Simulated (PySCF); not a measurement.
Z-matrix (Å, degrees):
```
Mo
N 1 1.9762
H 2 1.0254 1 123.53
H 2 1.0273 3 111.09 1 172.02
N 1 1.9763 2 78.06 3 -162.04
H 5 1.0255 1 123.52 2 -162.21
H 5 1.0273 6 111.08 1 171.83
C 1 2.1535 2 97.95 3 79.31
H 8 1.1075 1 111.01 2 -35.54
H 8 1.1097 9 109.36 1 122.43
H 8 1.1101 9 109.14 10 118.71
C 1 2.1537 2 119.56 3 -69.62
H 12 1.1075 1 110.98 2 -115.99
H 12 1.1097 13 109.34 1 122.32
H 12 1.1101 13 109.15 14 118.70
C 1 2.2103 2 77.71 3 -1.33
H 16 1.1090 1 114.17 2 -77.01
H 16 1.1095 17 109.37 15 -155.77
H 16 1.1147 17 107.90 18 -116.98
C 1 2.2106 2 149.15 3 159.01
H 20 1.1090 1 114.17 2 -38.26
H 20 1.1095 21 109.36 11 -155.41
H 20 1.1147 21 107.91 22 -116.97
```
Charge 0, spin multiplicity 1.

Task: Predict the HOMO, dipole moment and LUMO from TPSSh-D3(BJ)/def2-TZVP // BP86-D3(BJ)/def2-SVP (PySCF).

Result: 
| Property | Value |
|---|---|
| HOMO | -6.05 eV |
| dipole moment | 2.11 D |
| LUMO | -2.95 eV |
